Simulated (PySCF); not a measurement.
B(Me)2(SiH3) (C2H9BSi), SMILES CB(C)[SiH3].

The structure is a stationary point at PBE0-D3(BJ)/def2-SVP. This is a generated structure with no PubChem entry under its InChIKey; it may be hypothetical.

Two levels are set side by side: TDA-PBE/def2-SVPD (PySCF) and TDA-CAM-B3LYP/def2-SVPD (PySCF). Vertical, same geometry. The lowest singlet is HOMO→LUMO 98 % with PBE and HOMO→LUMO 97 % with the other functional; states are paired by order. Differences are taken from unrounded values.

| quantity | TDA-CAM-B3LYP |
|---|---|
| lowest singlet excitation (eV) | 4.82 |
| lowest triplet excitation (TDA) (eV) | 3.98 |
| first bright state (f over 0.05) (eV) | 8.39 |
| its oscillator strength | 0.05 |

What does TDA-PBE give, and how far is it from TDA-CAM-B3LYP? (The exact figures need the calculation; the answer reports its results.)


```csv
quantity,TDA-PBE,TDA-PBE minus TDA-CAM-B3LYP
lowest singlet excitation (eV),4.47,-0.35
lowest triplet excitation (TDA) (eV),3.65,-0.34
first bright state (f over 0.05) (eV),6.12,-2.27
its oscillator strength,0.09,0.04
```

A lower first singlet is the usual sign of a functional without exact exchange. Differences between two approximate levels are no errors against the true value.

Rough cost on one machine, each run with all the roots and properties that it gave: TDA-CAM-B3LYP against TDA-PBE about 4 times.
